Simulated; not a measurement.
The numbers below are computed, except where a source is named.
All-electron atom: Po+ in [Hg] 6p3. Level of theory: Dirac Kohn-Sham, BLYP, spin-unpolarised, spherical densities, point nucleus; open shells are shared between the two j in proportion to 2j + 1; speed of light set to 1370.36 atomic units (10 times the physical value, a model run) (a radial shooting solver on a logarithmic mesh with Libxc functionals).

Spin-orbit splittings of the eigenvalues, e(l+1/2) - e(l-1/2), with zeta = 2 splitting/(2l+1) and mean radii in bohr:

| shell | occ. | splitting (eV) | zeta (eV) | <r> j=l-1/2 | <r> j=l+1/2 |
|---|---|---|---|---|---|
| 2p | 6 | 18.92 | 12.61 | 0.06379 | 0.06387 |
| 3p | 6 | 4.177 | 2.785 | 0.1804 | 0.1805 |
| 3d | 10 | 1.138 | 0.4552 | 0.1571 | 0.1572 |
| 4p | 6 | 1.019 | 0.6794 | 0.4146 | 0.4149 |
| 4d | 10 | 0.2474 | 0.09896 | 0.4171 | 0.4172 |
| 4f | 14 | 0.06372 | 0.01821 | 0.4204 | 0.4205 |
| 5p | 6 | 0.2016 | 0.1344 | 0.9595 | 0.9603 |
| 5d | 10 | 0.03487 | 0.01395 | 1.155 | 1.155 |
| 6p | 3 | 0.02118 | 0.01412 | 2.693 | 2.696 |

Time and hardware: the calculation behind this needed 0.2 s of wall time on one thread (processor not recorded).
